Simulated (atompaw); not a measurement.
## Building the PAW (atompaw) potential for einsteinium (PBE, scalar-relativistic).

```json
{"Element": "Es (Z = 99)", "Generator": "atompaw 4.2.0.5", "Type": "PAW", "Functional": "PBE", "Relativity": "scalar-relativistic", "Frozen core": "[Xe] 4f14 5d10 5f10", "Valence charge": "11", "Reference configuration": "6s2 6p6 6d1 7s2 7p0", "Partial waves": "6s (bound): rc 2.00 bohr; 7s (bound): rc 3.00 bohr; 6p (bound): rc 1.85 bohr; 7p (bound, empty): rc 2.90 bohr; 6d (bound): rc 3.00 bohr; 6d channel at 5.05 Ry: rc 3.00 bohr; 6f channel at 0.4 Ry: rc 3.00 bohr; 6f channel at 2 Ry: rc 3.00 bohr", "Local potential": "bessel scheme, radius 2.45 bohr", "Core correction": "smooth core density matched at 2.25 bohr", "Augmentation charge": "besselshape compensation charge, radius 2.95 bohr; PAW radius 3.00 bohr; waves and projectors: custom polynom2 7 10 vanderbiltortho"}
```

All-electron outer shells of the reference configuration (PBE, scalar-relativistic, ld1.x):

| shell | level (eV) | outermost node (bohr) | outermost maximum (bohr) |
| --- | --- | --- | --- |
| 5d | -136.95 | 0.38 | 0.69 |
| 6s | -62.21 | 0.67 | 1.15 |
| 6p | -27.66 | 0.77 | 1.41 |
| 5f | -9.04 | 0.38 | 0.84 |
| 7s | -4.78 | 1.51 | 3.10 |
| 6d | -1.71 | 0.92 | 2.18 |
| 7p | -1.10 | 1.97 | 4.68 |

(1) Estimate the cutoffs (Ry, on a coarse ladder) from which the occupation-weighted sum of valence levels, in a spherical-Bessel basis at the reference potential, stays within 10 and 1 mRy of its value at 400 Ry.

(2) Does the potential have ghost states?

(3) Is the overlap operator S = 1 + Σ q|β⟩⟨β| positive definite (Bessel basis up to 400 Ry)?

Answers

(1) 18 Ry and 25 Ry.

(2) No extra level below or beside the all-electron valence levels (s, p, d, f tested). The logarithmic derivative shows an extra or strongly shifted pseudo pole above the reference energy (f near 2.10 Ry).

(3) Yes: its lowest eigenvalue is 0.36 (s channel).

Timing: the atompaw run behind this needed 20 s of wall time on one thread (processor not recorded). Launch command: `atompaw < Es.input > Es.log`.
